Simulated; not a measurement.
Consider the ligand exchange at a Ge–C bond: `[CH3][GeH2][CH]=[Se]` + H₂Se → `[CH3][GeH2][SeH]` + `C=[Se]`.

Isolated molecules relaxed with PBE0-D4/def2-TZVP; ΔE leaves out vibrations. CCSD(T)/CBS is the MP2 limit (def2-TZVPP, def2-QZVPP) plus CCSD(T) − MP2 in def2-TZVPP, frozen cores. For Ge, Se outer-core shells are correlated without core-valence functions, which leaves a few kJ/mol of doubt a bond. Scalar relativity is left out up to krypton. Each species was taken in one conformer, which may not be the lowest.

```tsv
species	CCSD(T)/CBS(def2) energy (Eh)
`[CH3][GeH2][CH]=[Se]`	-4556.50030
H₂Se	-2401.89790
`[CH3][GeH2][SeH]`	-4518.50643
`C=[Se]`	-2439.91603
```

Work out ΔE.

ΔE = (-4518.50643) + (-2439.91603) − (-4556.50030) − (-2401.89790) = -0.02426 Eh = -63.7 kJ/mol.

Largest T1 diagnostic among the species: 0.015.

The D4 term adds +3.7 kJ/mol with B3LYP and +2.1 kJ/mol with PBE0; it sums over pairs of atoms, weighted by their polarisabilities, and B3LYP, whose exchange is more repulsive, gets the larger term. In def2-TZVPP, CCSD(T) changes the Hartree–Fock value by +15.5 kJ/mol (the triples alone add +2.0 kJ/mol) and MP2 changes it by +15.3 kJ/mol.

B3LYP here is the variant with VWN-RPA as its local correlation; programs differ in this.

Wall-clock times of runs on species here (3 to 10 atoms): PBE0-D4/def2-TZVPP single point (4 runs), 0.55 to 4.1 s each on 2 to 4 threads; MP2/def2-QZVPP single point (2 runs), 12 to 41 s each on 4 threads. They ran on AMD EPYC 7R13 or Arm Neoverse V1 (where recorded). Some hosts were shared with other jobs. The program was a development build.
